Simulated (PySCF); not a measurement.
A PySCF script (with the pyscf-properties extension) for the NMR shieldings of SMILES C#C[Si@@H](C#N)CCNC, C$_{6}$H$_{10}$N$_{2}$Si, on a GFN2-xTB geometry:

```python
import basis_set_exchange as bse
import numpy as np
from pyscf import gto, dft
from pyscf.prop import nmr

atoms = """
C     3.149456    1.788066    0.307510
C     2.599281    0.825939   -0.159461
Si    1.744625   -0.651452   -0.875303
C     2.919136   -2.078415   -0.572815
N     3.641749   -2.948920   -0.396112
C     0.129238   -1.022733    0.055184
C    -0.838829    0.153230    0.019669
N    -2.111746   -0.220961    0.603870
C    -3.064844    0.867666    0.634752
H     3.633875    2.628308    0.716077
H     1.568538   -0.506332   -2.324919
H    -0.369419   -1.890884   -0.380675
H     0.340367   -1.277699    1.097398
H    -0.381494    1.024558    0.526116
H    -1.036447    0.447626   -1.017016
H    -1.961179   -0.570045    1.546878
H    -3.287550    1.165080   -0.390649
H    -2.700639    1.754343    1.177687
H    -3.983922    0.521875    1.104121
"""
names = dict.fromkeys(["C", "Si", "N", "H"], "pcSseg-1")
basis = {el: gto.basis.parse(bse.get_basis(n, elements=[el], fmt="nwchem")) for el, n in names.items()}
mol = gto.M(atom=atoms, basis=basis, charge=0, verbose=0)
mf = dft.RKS(mol, xc="PBE0")
mf.grids.level = 2
mf.grids.alignment = dft.numint.BLKSIZE   # the property module wants whole blocks of grid points
mf.conv_tol = 1e-9
mf.kernel()

calc = nmr.RKS(mf)   # GIAO
C = mf.mo_coeff
Co = C[:, mf.mo_occ > 0]
resp = mf.gen_response(singlet=True, hermi=2)
def vind(x):   # induced exchange potential for any number of trial vectors
    d = np.einsum("pi,xij,qj->xpq", C, 2 * x.reshape(-1, C.shape[1], Co.shape[1]), Co, optimize=True)
    return np.einsum("xpq,pi,qj->xij", resp(d - d.transpose(0, 2, 1)), C, Co, optimize=True).ravel()
mo1, _ = nmr.rhf.solve_mo1(calc, with_cphf=vind)
sigma = calc.kernel(mo1)
for i, s in enumerate(sigma):   # ppm
    w = np.linalg.eigvalsh((s + s.T) / 2)
    print("%2d %-2s iso %8.1f  s11 %8.1f  s22 %8.1f  s33 %8.1f" % (i, mol.atom_pure_symbol(i), w.mean(), *w))
```

Question: Give the expected output.

Answer: 
```
 0 C  iso     80.0  s11     -4.6  s22     -3.2  s33    247.9
 1 C  iso    103.5  s11      8.6  s22     12.6  s33    289.5
 2 Si iso    418.5  s11    383.4  s22    408.8  s33    463.4
 3 C  iso     63.5  s11    -51.0  s22    -47.7  s33    289.2
 4 N  iso    -93.7  s11   -291.2  s22   -286.2  s33    296.2
 5 C  iso    166.8  s11    150.6  s22    166.1  s33    183.8
 6 C  iso    136.1  s11    114.0  s22    125.4  s33    168.9
 7 N  iso    212.0  s11    169.5  s22    221.2  s33    245.2
 8 C  iso    147.0  s11    121.2  s22    134.6  s33    185.2
 9 H  iso     29.6  s11     24.4  s22     24.8  s33     39.7
10 H  iso     27.0  s11     24.3  s22     24.6  s33     32.1
11 H  iso     30.2  s11     25.6  s22     29.6  s33     35.5
12 H  iso     30.5  s11     26.3  s22     30.2  s33     35.0
13 H  iso     28.8  s11     23.8  s22     29.1  s33     33.5
14 H  iso     29.4  s11     24.6  s22     30.5  s33     33.0
15 H  iso     31.9  s11     22.9  s22     33.4  s33     39.5
16 H  iso     29.2  s11     25.2  s22     27.1  s33     35.4
17 H  iso     29.1  s11     24.8  s22     27.0  s33     35.5
18 H  iso     28.7  s11     24.2  s22     26.3  s33     35.7
```

These numbers come from an equivalent density-fitted implementation of the same equations, which agrees with the script to about 0.01 ppm for H and up to a few tenths of a ppm for heavy atoms, so last digits may differ.

Question: Turn these shieldings into chemical shifts. Referencing at the same level of theory: $^{13}$C (186.93 ppm), $^{29}$Si (349.16 ppm), $^{1}$H (31.72 ppm) against TMS; NH3 for $^{15}$N (267.73 ppm).

Answer: Averaging equivalent atoms: C 3: 123.4; C 0: 106.9; C 1: 83.4; C 6: 50.9; C 8: 39.9; C 5: 20.1; Si 2: -69.4; N 4: 361.5; N 7: 55.8; H 10: 4.74; H 13: 2.93; H 16/17/18: 2.69; H 14: 2.34; H 9: 2.09; H 11: 1.51; H 12: 1.22; H 15: -0.23 ppm. Experimental scales use liquid or dissolved standards, which lie at an offset from isolated NH3 (liquid NH3: subtract about 20 ppm). Unscaled 15N shifts of sp2 nitrogen come out 20 to 40 ppm too high even then.

Size and cost of the density-fitted run: 210 basis functions, 48 s wall time on 1 thread of an Arm Neoverse V2, shared host; peak memory 0.93 GiB.
